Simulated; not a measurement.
`C[SiH2][O][ZnH]` + `F[CH2][AlH][O][SiH3]` → `C[SiH2][AlH][O][SiH3]` + `FC[O][ZnH]`  (redistribution)

Computed with an electronic-structure code on PBE0-D4/def2-TZVP structures; ΔE is electronic, products minus reactants. CBS: MP2 limit from def2 TZ/QZ plus the TZ coupled-cluster correction, frozen cores. DFT in def2-TZVPP. B3LYP here is the variant with VWN-RPA as its local correlation; programs differ in this. Scalar relativity is left out up to krypton. Each species was taken in one conformer, which may not be the lowest.

```json
{"level": "r2SCAN-D4", "ΔE (eV)": "1.19"}
{"level": "B3LYP-D4", "ΔE (eV)": "1.27"}
{"level": "ωB97X-V", "ΔE (eV)": "1.20"}
{"level": "HF/CBS(def2)", "ΔE (eV)": "1.41"}
```

Question: What does CCSD(T)/CBS give? (An estimate is asked.)

Answer: the program gave: +1.31 eV. The listed levels differ from it by -0.12, -0.04, -0.11, 0.10 eV.

Largest T1 diagnostic among the species: 0.016.

From PBE to PBE0 (25 % exact exchange), in def2-TZVPP and without D4, ΔE moves by +0.07 eV.

Wall times of runs on species here: CCSD(T)/def2-TZVPP single point (2 runs), 3 to 7.1 min each. They ran on 4 threads of Arm Neoverse V1 or Intel Xeon Platinum 8488C. Shared hosts; development build.
